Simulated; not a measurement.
All-electron atom: Ag2+ in [Ar] 3d10 4s2 4p5 4d9 5d1 (not the ground configuration).

All-electron calculation, Dirac Kohn-Sham, HCTH/407, spin-unpolarised, spherical densities, finite nucleus; open shells fill j = l - 1/2 first; Fermi nuclear charge, rms radius 4.5454 fm. Program: a radial shooting solver on a logarithmic mesh with Libxc functionals.

Energy parts (Ry):
| part | energy |
|---|---|
| total | -10633.32681 |
| kinetic | 11126.60801 |
| electron-nucleus | -25678.06683 |
| Hartree | 4221.72282 |
| exchange-correlation | -303.59080 |

Orbitals (lengths in bohr, moments of r in powers of bohr; r(max) is where P^2 peaks):
orbital	occ.	eigenvalue (Ry)	r(max)	<r>
1s1/2	2	-1862.649	0.02017	0.03112
2s1/2	2	-276.7897	0.1141	0.1346
2p1/2	2	-257.5767	0.08817	0.1141
2p3/2	4	-244.6872	0.09242	0.1191
3s1/2	2	-52.92891	0.3327	0.3679
3p1/2	2	-45.25999	0.3190	0.3594
3p3/2	4	-42.97788	0.3289	0.3703
3d3/2	4	-29.37443	0.2716	0.3427
3d5/2	6	-28.91313	0.2744	0.3462
4s1/2	2	-9.46554	0.8200	0.9029
4p1/2	2	-7.01914	0.8549	0.9618
4p3/2	3	-6.63123	0.8790	0.9903
4d3/2	4	-2.84848	0.9961	1.223
4d5/2	5	-2.79760	1.006	1.236
5s1/2	0	-1.85515	2.108	2.389
5p1/2	0	-1.34937	2.468	2.818
5p3/2	0	-1.30879	2.541	2.896
5d3/2	1	-0.71352	3.798	4.312
5d5/2	0	-0.70985	3.822	4.337

The highest occupied level is 5d3/2 at -9.708 eV. The configuration is held as typed, so some empty levels lie below it. Summed over all electrons, <r^2> = 47.21 bohr^2, which gives a Langevin (diamagnetic) susceptibility term of -37.4 x 10^-6 cm^3/mol.

Timing: the run behind this took 0.25 s (wall time) on one thread (processor not recorded).
